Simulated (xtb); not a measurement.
H4F4Ga2N2, singlet, from a rough starting geometry (GFN-xTB shapes and energies of metal compounds can be far from the true ones); GFN2-xTB (xtb).

Here is a job for xtb.
```
$ xtb mol.xyz --gfn 2 --opt vtight --json

# file mol.xyz
12

Ga     1.39968949    -0.07992003     0.01736080
Ga    -1.37177830     0.00557441     0.00112237
N      0.09061318     1.45860029     0.02536336
H      0.04698218     2.09056203    -0.81537331
H      0.08950839     2.03219819     0.77213908
F      2.27675763    -0.07936104     1.53706287
F      2.16970771    -0.10451547    -1.50531068
N     -0.04623256    -1.44494170     0.06506491
H     -0.06875125    -2.05123390    -0.69953045
H     -0.09215016    -2.01837734     0.83326430
F     -2.19872127     0.02870968     1.53073600
F     -2.30883595     0.02178276    -1.53640412
```

Problem. Write the output that xtb gives for this input, abridged.

Solution. 
```
   ID    Z sym.   atoms
    1   31 Ga     1, 2
    2    7 N      3, 8
    3    1 H      4, 5, 9, 10
    4    9 F      6, 7, 11, 12

           -------------------------------------------------
          |                Calculation Setup                |
           -------------------------------------------------

           -------------------------------------------------
          |                 G F N 2 - x T B                 |
           -------------------------------------------------

          ...................................................
          :                      SETUP                      :
          :.................................................:
          :  # basis functions                  48          :
          :  # atomic orbitals                  46          :
          :  # shells                           22          :
          :  # electrons                        48          :
          :  max. iterations                   250          :
          :  Hamiltonian                  GFN2-xTB          :
          :  restarted?                      false          :
          :  GBSA solvation                  false          :
          :  PC potential                    false          :
          :  electronic temp.          300.0000000     K    :
          :  accuracy                    1.0000000          :
          :  -> integral cutoff          0.2500000E+02      :
          :  -> integral neglect         0.1000000E-07      :
          :  -> SCF convergence          0.1000000E-05 Eh   :
          :  -> wf. convergence          0.1000000E-03 e    :
          :  Broyden damping             0.4000000          :
          :  net charge                          0          :
          :  unpaired electrons                  0          :
          ...................................................

 iter      E             dE          RMSdq      gap      omega  full diag
   1    -29.5333256 -0.295333E+02  0.124E+01    4.83       0.0  T
   2    -29.6306265 -0.973009E-01  0.119E+01    5.39       1.0  T
   3    -29.6371986 -0.657217E-02  0.878E+00    5.32       1.0  T
   4    -29.6382506 -0.105192E-02  0.186E+00    5.27       1.0  T
   5    -29.6385124 -0.261880E-03  0.351E-01    5.29       1.0  T
   6    -29.6385075  0.492419E-05  0.127E-01    5.29       1.0  T
   7    -29.6385194 -0.118949E-04  0.375E-02    5.30       1.0  T
   8    -29.6385203 -0.882732E-06  0.247E-02    5.30       1.2  T
   9    -29.6385203  0.281526E-07  0.559E-03    5.30       5.2  T
  10    -29.6385204 -0.123474E-06  0.169E-03    5.30      17.1  T
  11    -29.6385204 -0.338989E-08  0.860E-04    5.30      33.5  T
  12    -29.6385204 -0.881045E-09  0.255E-04    5.30     113.1  T

   *** convergence criteria satisfied after 12 iterations ***

         :::::::::::::::::::::::::::::::::::::::::::::::::::::
         ::                     SUMMARY                     ::
         :::::::::::::::::::::::::::::::::::::::::::::::::::::
         :: total energy             -29.516588261627 Eh    ::
         :: gradient norm              0.151753906102 Eh/a0 ::
         :: HOMO-LUMO gap              5.299141478528 eV    ::
         ::.................................................::
         :: SCC energy               -29.638499164005 Eh    ::
         :: -> isotropic ES            0.126323691278 Eh    ::
         :: -> anisotropic ES          0.006068840719 Eh    ::
         :: -> anisotropic XC          0.001333063138 Eh    ::
         :: -> dispersion             -0.008613434500 Eh    ::
         :: repulsion energy           0.121910902378 Eh    ::
         :: add. restraining           0.000000000000 Eh    ::
         :: total charge               0.000000000000 e     ::
         :::::::::::::::::::::::::::::::::::::::::::::::::::::

      -----------------------------------------------------------
     |                   =====================                   |
[...]
 * total energy  :   -29.5165883 Eh     change       -0.1161311E-09 Eh
 * total energy  :   -29.5285738 Eh     change       -0.1198553E-01 Eh
 * total energy  :   -29.5299678 Eh     change       -0.1394022E-02 Eh
 * total energy  :   -29.5302846 Eh     change       -0.3167860E-03 Eh
 * total energy  :   -29.5303679 Eh     change       -0.8326008E-04 Eh
 * total energy  :   -29.5303973 Eh     change       -0.2949017E-04 Eh
 * total energy  :   -29.5304018 Eh     change       -0.4458289E-05 Eh
 * total energy  :   -29.5304031 Eh     change       -0.1275081E-05 Eh
 * total energy  :   -29.5304038 Eh     change       -0.7192834E-06 Eh
 * total energy  :   -29.5304040 Eh     change       -0.1495950E-06 Eh
 * total energy  :   -29.5304040 Eh     change       -0.8140247E-07 Eh
   *** GEOMETRY OPTIMIZATION CONVERGED AFTER 11 ITERATIONS ***
         :: total energy             -29.530404031559 Eh    ::
[...]
        28                         -0.0793589              -2.1595
        29                         -0.0713975              -1.9428
        30                         -0.0432545              -1.1770
        31                         -0.0085577              -0.2329
        32                          0.0028914               0.0787
        33                          0.0290744               0.7912
        34                          0.0700938               1.9073
        35                          0.0769559               2.0941
       ...                                ...                  ...
        46                          1.7971138              48.9020
      -------------------------------------------------------------
                  HL-Gap            0.2060218 Eh            5.6061 eV
             Fermi-level           -0.3972572 Eh          -10.8099 eV

     #   Z          covCN         q      C6AA      α(0)
     1  31 Ga       3.744     0.260   212.142    32.663
     2  31 Ga       3.744     0.260   212.142    32.663
     3   7 N        3.299    -0.265    26.855     7.697
     4   1 H        0.860     0.233     0.954     1.530
     5   1 H        0.860     0.233     0.954     1.530
     6   9 F        0.694    -0.230    11.564     4.015
     7   9 F        0.694    -0.230    11.562     4.015
     8   7 N        3.299    -0.265    26.855     7.697
     9   1 H        0.860     0.232     0.955     1.531
    10   1 H        0.860     0.233     0.954     1.530
    11   9 F        0.694    -0.230    11.563     4.015
    12   9 F        0.693    -0.230    11.562     4.015

 Mol. C6AA /au·bohr⁶  :       3072.140504
 Mol. C8AA /au·bohr⁸  :     174973.856815
 Mol. α(0) /au        :        102.900564

Wiberg/Mayer (AO) data.
largest (>0.10) Wiberg bond orders for each atom

 ---------------------------------------------------------------------------
     #   Z sym  total        # sym  WBO       # sym  WBO       # sym  WBO
 ---------------------------------------------------------------------------
     1  31 Ga   3.651 --     7 F    1.130     6 F    1.130     8 N    0.646
                             3 N    0.645
     2  31 Ga   3.651 --    12 F    1.130    11 F    1.130     3 N    0.646
                             8 N    0.645
     3   7 N    3.519 --     4 H    0.901     5 H    0.901     2 Ga   0.646
                             1 Ga   0.645     8 N    0.173
     4   1 H    0.946 --     3 N    0.901
     5   1 H    0.946 --     3 N    0.901
     6   9 F    1.317 --     1 Ga   1.130
     7   9 F    1.317 --     1 Ga   1.130
     8   7 N    3.519 --     9 H    0.901    10 H    0.901     1 Ga   0.646
                             2 Ga   0.645     3 N    0.173
     9   1 H    0.946 --     8 N    0.901
    10   1 H    0.946 --     8 N    0.901
    11   9 F    1.317 --     2 Ga   1.130
    12   9 F    1.317 --     2 Ga   1.130
 ---------------------------------------------------------------------------

Topologies differ in total number of bonds
Writing topology from bond orders to xtbtopo.mol

molecular dipole:
                 x           y           z       tot (Debye)
 q only:       -0.000      -0.000       0.003
   full:       -0.001      -0.000       0.003       0.009
molecular quadrupole (traceless):
                xx          xy          yy          xz          yz          zz
 q only:      -15.372       1.114      19.005       0.070      -0.313      -3.633
  q+dip:      -24.382       1.626      25.786       0.144      -0.378      -1.404
   full:      -20.241       1.518      26.651       0.080      -0.453      -6.410

optimized geometry written to: xtbopt.xyz

           -------------------------------------------------
          | TOTAL ENERGY              -29.530404031559 Eh   |
          | GRADIENT NORM               0.000061140592 Eh/α |
          | HOMO-LUMO GAP               5.606139672203 eV   |
           -------------------------------------------------

normal termination of xtb
```
